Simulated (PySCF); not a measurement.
**From PBE0 to CCSD(T): MAt along the fifth-period p block**

PBE0 and CCSD(T) in PySCF with def2-SVP on every atom (core potentials on In, Sn, Sb, Te, At), for the lowest determinant that a PBE0 search found; no spin–orbit coupling.

| molecule | state (unpaired electrons) | PBE0 Re (Å) | PBE0 ωe (cm⁻¹) | PBE0 De (eV) | CCSD(T) Re (Å) | CCSD(T) ωe (cm⁻¹) | CCSD(T) De (eV) |
| --- | --- | --- | --- | --- | --- | --- | --- |
| InAt | singlet (closed shell) | 2.873 | 153 | 3.41 | 2.887 | 155 | 3.15 |
| SnAt | doublet (π ↑) | 2.820 | 171 | 2.81 | 2.852 | 167 | 2.41 |
| SbAt | triplet (π ↑↑) | 2.793 | 181 | 2.13 | 2.848 | 169 | 1.59 |
| TeAt | doublet (π ↑) | 2.762 | 189 | 1.95 | ? | ? | ? |

Question: Estimate the CCSD(T) values of TeAt by adding the mean shift from PBE0 to CCSD(T) of the other rows, and compare with the calculation.

Answer: The mean shifts are +3.4 pm, -5 cm⁻¹ and -0.40 eV, which give 2.796 Å, 184 cm⁻¹ and 1.55 eV. CCSD(T)/def2-SVP gives Re = 2.821 Å, ωe = 174 cm⁻¹, De = 1.46 eV.

Question: What are the mean differences of PBE0 from CCSD(T) over the whole series?

Answer: Re -4.0 pm, ωe +7 cm⁻¹, De +0.42 eV.

In a basis of this size CCSD(T) is itself not converged; it tends to give bonds that are too long and too weak.

Correlated steps freeze 8 core orbitals. Correlated levels converge slowly with the basis: in double zeta they bind strong bonds too weakly, by up to about 1 eV, and carry superposition errors of some tenths. These are scalar-relativistic numbers at best; spin–orbit coupling would shift them, the dissociation energy most. Where the molecule has an RHF reference, its open-shell atoms are computed with UHF. States were picked by a PBE0 search and need not be the measured ground states.
